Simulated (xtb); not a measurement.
xtb input:

```bash
xtb mol.xyz --gfn 2 --sp --chrg -1 --uhf 1
```
mol.xyz:
```
3

Ge    -0.00636411    -0.01788243     1.10493422
Br     1.08381413    -1.62619655    -0.52533801
Br    -1.07799552     1.64254620    -0.48488756
```

Problem. Predict the final energy.

Solution. -10.42492 Eh (GFN2-xTB).
